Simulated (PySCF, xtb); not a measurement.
Al(Cl)(Me)(SiH3) (CH6AlClSi), SMILES [Al]([Cl])([CH3])[SiH3].

xtb 6.7.1 with GFN2-xTB at its own geometry gives an orbital gap of 3.61 eV and a dipole moment of 1.45 D.

Geometry optimised at r2SCAN-D4/def2-SVP.

### Question
What does PBE/def2-TZVP run with PySCF give? (Estimate from the structure and the level; the computed values follow.)

### Answer
gap 4.08 eV (levels -6.46 and -2.38 eV), dipole 1.77 D.
